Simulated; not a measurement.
Am I, configuration [Rn] 5f7 7s1.75 6d0.25 (fractional occupations, a model configuration). Calculated with a radial shooting solver on a logarithmic mesh with Libxc functionals: scalar-relativistic Kohn-Sham, BLYP, spin-polarised, spherical densities, finite nucleus; open shells are filled with parallel spins first (spin-orbit coupling, left out, can overturn this in heavy ions); Fermi nuclear charge, rms radius 5.9048 fm.

Local quantities along the radius. ELF = 1/(1 + alpha^2) is the electron localisation function; alpha = (tau - tau_W)/tau_unif compares the Pauli kinetic energy density with that of the uniform gas (summed over spins). tau is taken from the large components.

```
   r/bohr * ELF (the largest magnitude, 1, reaches the edge; | marks zero)
0.0008759 |                                                      *
 0.001045 |                                                      *
 0.001236 |                                                      *
 0.001462 |                                                      *
 0.001729 |                                                      *
 0.002045 |                                                      *
 0.002419 |                                                      *
 0.002862 |                                                      *
 0.003386 |                                                      *
 0.004037 |                                                      *
 0.004776 |                                                      *
 0.005649 |                                                     *
 0.006683 |                                                    *
 0.007905 |                                                  *
 0.009352 |                                              *
  0.01106 |                                       *
  0.01309 |                             *
   0.0156 |                    *
  0.01846 |                 *
  0.02184 |                    *
  0.02583 |                           *
  0.03056 |                                   *
  0.03614 |                                        *
  0.04276 |                                       *
  0.05058 |                                 *
  0.06031 |                       *
  0.07135 |                  *
   0.0844 |                       *
  0.09984 |                                *
   0.1181 |                                      *
   0.1397 |                                  *
   0.1653 |                      *
   0.1955 |                *
   0.2331 |                          *
   0.2758 |                                    *
   0.3262 |                                      *
   0.3859 |                             *
   0.4565 |                 *
     0.54 |                   *
   0.6388 |                               *
   0.7556 |                                  *
    0.901 |                            *
    1.066 |                       *
    1.261 |                        *
    1.492 |                            *
    1.764 |                             *
    2.087 |                       *
    2.469 |              *
    2.921 |        *
    3.483 |         *
     4.12 |                 *
    4.873 |                           *
    5.765 |                              *
    6.819 |                     *
    8.067 |      *
    9.543 |*
    11.29 *
    13.46 *
```

On this mesh the ELF has minima near r = 0.018, 0.071, 0.20, 0.46, 1.1, 2.9 bohr, which separate the shells, and maxima near 0.036 (0.74), 0.12 (0.70), 0.33 (0.71), 0.76 (0.64), 1.8 (0.55), 5.8 (0.56).

Cost: the run behind this needed 0.4 s of wall time on one thread of Arm Neoverse V2. The host was shared with other jobs, which can slow a run.
